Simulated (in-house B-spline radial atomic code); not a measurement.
**Solving the quasi-particle equation for 7s up of No+**

Configuration [Rn] 5f14 7s1, highest spin, start PBE; correlation leaves out the 14 deepest shells. Computed with a B-spline radial code for spherical atoms: all electrons, scalar-relativistic (spin-free one-electron X2C), finite nucleus, each spin shell either full or empty, empty states to l = 9 with an (l + 1/2)⁻⁴ tail; G0W0 by contour deformation at full frequency.

RPA overbinds a lone outer s electron by self-correlation, and G0W0 tends to as well.

At the mean-field level ε = -10.049 eV the matrix elements are Σx = -9.961 eV, v_xc = -8.052 eV and Σc(ε) = -1.546 eV, and the slope of the correlation self-energy is dΣc/dω = -0.0894. The quasi-particle energy solves E = ε + Σx − v_xc + Σc(E).

What does the linearised equation give?

Z = 1/(1 − dΣc/dω) = 1/1.0894 = 0.9179. The first-order shift is Σx − v_xc + Σc(ε) = -9.961 − (-8.052) + (-1.546) = -3.455 eV, so E ≈ ε + Z × shift = -10.049 + 0.9179 × (-3.455) = -13.220 eV.

How does that compare with the full solution and with static screening?

Solving the equation at full frequency dependence gives E = -13.226 eV, where Σc = -1.267 eV and the weight is 0.911; the linearised value is off by 5 meV. Leaving Z out would give -13.504 eV. Static COHSEX puts -2.821 eV in place of Σc and gives -14.779 eV, 1.55 eV deeper.

Cost: the run behind this took 7.6 s of wall time on one thread of Arm Neoverse N1. The host was shared with other jobs, which can slow a run.
